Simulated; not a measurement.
# Ligand exchange: GeH3F + SiH(CH3)(SiH3)2 → SiH3(GeH3) + SiH(CH3)(SiH3)F

Species: GeH3F (fluorogermane) `[F][GeH3]`, singlet; SiH(CH3)(SiH3)2, singlet; SiH3(GeH3), singlet; SiH(CH3)(SiH3)F, singlet. The partners trade F for SiH3: Ge–F and Si–SiH3 bonds give way to Ge–SiH3 and Si–F.

Shapes, held fixed at every level: PBE0-D4/def2-TZVP. Programs: an electronic-structure code. The zero-point and thermal change to 298 K, harmonic and unscaled (PBE0-D4/def2-TZVP), is -0.3 kJ/mol.

```csv
level,kind,ΔH(298 K) (kJ/mol),less CCSD(T)/def2-TZVPP,core time (sum over the molecules)
HF/def2-SVP,Hartree–Fock,-77.2,+9.9,–
PBE-D4/def2-TZVPP,GGA,-79.4,+7.7,28 s
B3LYP-D4/def2-TZVPP,global hybrid,-87.1,0.0,50 s
PBE0-D4/def2-TZVPP,global hybrid,-82.8,+4.3,30 s
r2SCAN0-D4/def2-TZVPP,global hybrid,-89.6,-2.5,46 s
B2PLYP/def2-TZVPP,double hybrid,-90.3,-3.2,57 s
CCSD/def2-SVP,coupled cluster or CI,-70.2,+16.9,–
CCSD(T)/def2-TZVPP,coupled cluster or CI,-87.1,0.0,13 min
```

The highest level, CCSD(T)/def2-TZVPP, gives ΔH(298 K) = -87.1 kJ/mol; the levels span -90.3 to -70.2. The column of differences is taken from that level and isn't an error. No measured value is set beside it here. Relativity is left out for Ge. Outer-core shells of Ge are correlated, in sets that cover them unevenly. Core time is wall time times threads, on shared x86 and Arm servers, and rough.

Time and hardware: 32 timed runs behind this (inputs of 5 to 14 atoms) needed 0.8 s to 3.7 min of wall time each (median 3.3 s), on 2 to 4 threads of Intel Xeon Platinum 8488C (where recorded). Some hosts were shared, so the times are rough. The program was a development build.
